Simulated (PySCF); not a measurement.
**Correlation energy of Cm (curium, neutral)**

[Rn] 5f7 6d2 7s1, high-spin 11F determinant (an excited configuration). All numbers are calculated (PySCF 2.14, the spin-free X2C one-electron Hamiltonian (Gaussian nucleus), in cc-pVDZ-X2C (9s8p6d4f1g, 100 functions)). Frozen: [Kr] 4d10 4f14; 36 electrons correlated.

MP2 pair energies summed by pair of shells (mhartree):

```
 pair   energy  share (%)
5f-6p  -158.38       17.3
5d-5f  -144.31       15.8
5d-5d  -103.69       11.3
5f-5f   -87.83        9.6
5d-6p   -85.23        9.3
6p-6p   -83.20        9.1
6p-6d   -34.62        3.8
5f-6s   -27.40        3.0
5p-5d   -27.12        3.0
5d-6s   -26.06        2.9
6s-6p   -24.10        2.6
5f-6d   -22.55        2.5
6p-7s   -15.82        1.7
5p-5f   -12.38        1.4
5f-7s    -8.03        0.9
5d-6d    -7.49        0.8
5p-5p    -7.40        0.8
5p-6p    -6.28        0.7
6d-7s    -5.60        0.6
5s-5d    -4.14        0.5
5p-6s    -3.84        0.4
6s-6s    -3.72        0.4
6s-6d    -3.11        0.3
5d-7s    -2.88        0.3
6d-6d    -2.52        0.3
5s-5p    -2.37        0.3
5s-5f    -1.80        0.2
6s-7s    -0.64        0.1
5s-6p    -0.58        0.1
5s-5s    -0.46        0.1
```

Total MP2 correlation energy: -914.34 mhartree.

Same-spin part -402.74 and opposite-spin part -511.60 mhartree; SCS-MP2 scales them by 1/3 and 6/5 to -748.17 mhartree.

This basis was not built for core-valence correlation, so the inner-shell part is incomplete.
